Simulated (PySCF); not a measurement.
Isomers of C2H4N2. Gas-phase values, no solvent. One relaxed conformer stands for each flexible species; it need not be the lowest. Strings in code marks are SMILES. Quantity: electronic energy of isomers of C2H4N2 relative to `CNC#N`. Level 1: PBE-D3(BJ)/def2-TZVP // r2SCAN-D4/def2-TZVP (PySCF). Level 2: r2SCAN-D4/def2-TZVP (PySCF).

| case | level 1 (kcal/mol) | level 2 (kcal/mol) |
|---|---|---|
| `CN=C=N` | -3.1 | -2.7 |
| `[H]/N=C/C=N/[H]` (N–C–C–N torsion 180°) | 6.2 | withheld |
| `[H]/N=C/N=C` (C–N–C–N torsion 52°) | 9.3 | 10.2 |
| `N=C=CN` (C–C–N–H torsion 6°) | 17.3 | 19.0 |
| `NC#CN` | 28.7 | 30.6 |

Fit level 2 = a + b·x to the 4 complete rows by least squares, with x = level 1 in kcal/mol. Give a, b and the rms residual, and predict the withheld value.

Means of the 4 rows: x̄ = 13.05, ȳ = 14.275 kcal/mol. Σ(x − x̄)² = 537.87 and Σ(x − x̄)(y − ȳ) = 565, so b = 1.050 and a = ȳ − b·x̄ = 0.57 kcal/mol. The rms residual is 0.16 kcal/mol. At x = 6.2 the line gives 7.1 kcal/mol. The run for `[H]/N=C/C=N/[H]` (N–C–C–N torsion 180°) gave 6.9 kcal/mol, so the line is off by 0.2 kcal/mol, within twice the rms residual.

Codes: PySCF.
